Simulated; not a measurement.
All-electron atom: Th XVII in [Xe] 4f14 5d6. All-electron calculation, scalar-relativistic Kohn-Sham, SCAN, spin-polarised, spherical densities, finite nucleus; open shells are filled with parallel spins first (spin-orbit coupling, left out, can overturn this in heavy ions); meta-GGA in the generalised Kohn-Sham scheme; Fermi nuclear charge, rms radius 5.7848 fm. Program: a radial shooting solver on a logarithmic mesh with Libxc functionals.

Unscreened Slater integrals over Kohn-Sham orbitals (cm^-1). They are taken over the spin-up orbitals.

| integral | value |
|---|---|
| F0(5d,5d) | 231710 |
| F2(5d,5d) | 124240 |
| F4(5d,5d) | 85568 |
| F0(5d,5p) | 244370 |
| F2(5d,5p) | 129790 |
| G1(5d,5p) | 162400 |
| G3(5d,5p) | 103350 |
| F0(5d,5s) | 253670 |
| G2(5d,5s) | 116620 |
| F0(5p,5p) | 260250 |
| F2(5p,5p) | 141410 |
| F0(5p,5s) | 272350 |
| G1(5p,5s) | 182590 |
| F0(5s,5s) | 287230 |

Derived for the open shells (J is the average intra-shell exchange parameter used in DFT+U). 5d: Racah B = F2/49 - 5 F4/441 = 1565 cm^-1, C = 35 F4/441 = 6791 cm^-1, C/B = 4.34, F4/F2 = 0.689, J = (F2 + F4)/14 = 14990 cm^-1.

The calculation behind this took 0.33 s of wall time on one thread (processor not recorded).
